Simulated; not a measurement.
Results of a calculation; reference values are marked as such.
All-electron atom: Og I in [Rn] 5f14 6d10 7s2 7p6 (a chosen configuration; the ground configuration is not known).

Code: a radial shooting solver on a logarithmic mesh with Libxc functionals. Model: scalar-relativistic Kohn-Sham, r2SCAN, spin-polarised, spherical densities, finite nucleus; meta-GGA in the generalised Kohn-Sham scheme; Fermi nuclear charge, rms radius 6.14 fm (estimated from 0.836 A^(1/3) + 0.57 fm).

Energy parts (eV):
| part | energy |
|---|---|
| total | -1473888.95 |
| kinetic | 2057049.09 |
| electron-nucleus | -4022760.81 |
| Hartree | 512361.13 |
| exchange-correlation | -20538.36 |

Orbitals (lengths in bohr, moments of r in powers of bohr; <r^-3> diverges for s and p1/2; r(90%) holds 90 % of the orbital's charge):
| orbital | occ. | eigenvalue (eV) | <r> | <r^-3> | r(90%) |
|---|---|---|---|---|---|
| 1s | 2 | -222909.1 | 0.008800 | - | 0.0170 |
| 2s | 2 | -46723.49 | 0.03706 | - | 0.0591 |
| 2p | 6 | -33601.51 | 0.03876 | 151100 | 0.0640 |
| 3s | 2 | -12722.22 | 0.09756 | - | 0.144 |
| 3p | 6 | -9242.619 | 0.1092 | 40800 | 0.164 |
| 3d | 10 | -7363.507 | 0.1015 | 3266 | 0.157 |
| 4s | 2 | -3758.628 | 0.2081 | - | 0.298 |
| 4p | 6 | -2634.451 | 0.2382 | 12150 | 0.343 |
| 4d | 10 | -1918.807 | 0.2467 | 925.0 | 0.363 |
| 4f | 14 | -1286.031 | 0.2330 | 216.3 | 0.353 |
| 5s | 2 | -1041.546 | 0.4081 | - | 0.573 |
| 5p | 6 | -664.8172 | 0.4784 | 3578 | 0.675 |
| 5d | 10 | -397.8129 | 0.5352 | 247.0 | 0.767 |
| 5f | 14 | -157.0759 | 0.6111 | 45.67 | 0.908 |
| 6s | 2 | -224.4161 | 0.8052 | - | 1.13 |
| 6p | 6 | -114.2573 | 1.003 | 828.2 | 1.41 |
| 6d | 10 | -37.0301 | 1.301 | 41.24 | 1.89 |
| 7s | 2 | -28.5837 | 1.802 | - | 2.58 |
| 7p | 6 | -7.4015 | 2.684 | 95.56 | 3.96 |

The highest occupied level is 7p at -7.402 eV. The electron density at the nucleus is 7.182e+07 e/bohr^3 (large components only). Summed over all electrons, <r^2> = 97.27 bohr^2, which gives a Langevin (diamagnetic) susceptibility term of -77 x 10^-6 cm^3/mol.

Run time: the run behind this took 0.31 s of wall time on one thread (processor not recorded).
